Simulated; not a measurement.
Cl11+, configuration [He] 2s2 2p2.

Calculated with a radial shooting solver on a logarithmic mesh with Libxc functionals: scalar-relativistic Kohn-Sham, PBE, spin-polarised, spherical densities, finite nucleus; open shells are filled with parallel spins first; Fermi nuclear charge, rms radius 3.3654 fm.

Energy parts (eV):
total: -10409.893
kinetic: 10473.710
electron-nucleus: -22226.109
Hartree: 1816.218
exchange-correlation: -473.712

Orbitals (lengths in bohr, moments of r in powers of bohr):
| orbital | occ. | eigenvalue (eV) | <r> |
|---|---|---|---|
| 1s up | 1 | -3203.503 | 0.09066 |
| 1s down | 1 | -3196.977 | 0.09048 |
| 2s up | 1 | -607.8776 | 0.4002 |
| 2s down | 1 | -595.0124 | 0.4037 |
| 2p up | 2 | -562.3510 | 0.3506 |
| 2p down | 0 | -547.5177 | 0.3546 |

The highest occupied level is 2p up at -562.35 eV. For comparison, the ionisation energy in NIST's Atomic Spectra Database is 591.6 eV (semi-empirical). In exact Kohn-Sham theory the highest level is minus the ionisation energy, but local and semilocal functionals leave it too shallow, through self-interaction and a potential that decays too fast; potentials with the right tail come closer.

The calculation behind this took 0.06 s on one thread (processor not recorded).
